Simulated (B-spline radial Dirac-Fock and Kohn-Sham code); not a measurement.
EELS cross sections of the Am N3 (4p3/2) edge

System: atomic americium in the configuration [Rn] 5f7 7s2. Calculated with a radial B-spline solver, using the first Born approximation with generalised oscillator strengths from a Dirac-Hartree-Slater potential (longitudinal and transverse terms; continuum final states only, so no white lines or fine structure). The edge is taken at 1165.0 eV (tabulated value).

Input file task.json (cfg lists n, l and occupation; rrms is the nuclear radius in fm):

```json
{"items": [{
  "Z": 95,
  "q": 0,
  "cfg": [[1, 0, 2], [2, 0, 2], [2, 1, 6], [3, 0, 2], [3, 1, 6], [3, 2, 10], [4, 0, 2], [4, 1, 6], [4, 2, 10], [4, 3, 14], [5, 0, 2], [5, 1, 6], [5, 2, 10], [5, 3, 7], [6, 0, 2], [6, 1, 6], [7, 0, 2]],
  "A": 243,
  "rrms": 5.9048,
  "do": "eels",
  "beams": [[60, 5], [60, 10], [60, 50], [80, 100], [100, 5], [100, 20], [100, 100], [120, 10], [120, 20], [120, 100], [200, 10], [200, 20], [200, 100], [300, 10]],
  "edges": {"N3": 1165.0}
}]}
```

Run with: `python xray2_run.py task.json out`

Partial cross sections σ(β, Δ) in barn, integrated over a window Δ above the edge and up to the collection semi-angle β, for parallel illumination:

```csv
E₀ (kV),β (mrad),Δ = 25 eV,Δ = 50 eV,Δ = 100 eV,Δ = 200 eV,Δ = 300 eV
60,5,7.82,14.8,27.2,47.2,62.0
60,10,?,?,?,?,?
60,50,116,227,437,808,1120
80,100,132,261,515,1010,1460
100,5,12.1,22.9,42.2,73.4,97.1
100,20,59.7,115,218,393,534
100,100,118,233,461,911,1320
120,10,33.3,63.7,119,211,284
120,20,59.2,115,217,392,535
120,100,107,213,421,834,1210
200,10,37.3,71.5,134,241,328
200,20,56.9,110,210,385,529
200,100,84.9,168,332,659,958
300,10,39.7,76.5,144,261,357
```

**Question.** Give the row for 60 kV and 10 mrad.

**Answer.** 24.7 b for 25 eV, 47.1 b for 50 eV, 87.2 b for 100 eV, 153 b for 200 eV, 203 b for 300 eV.
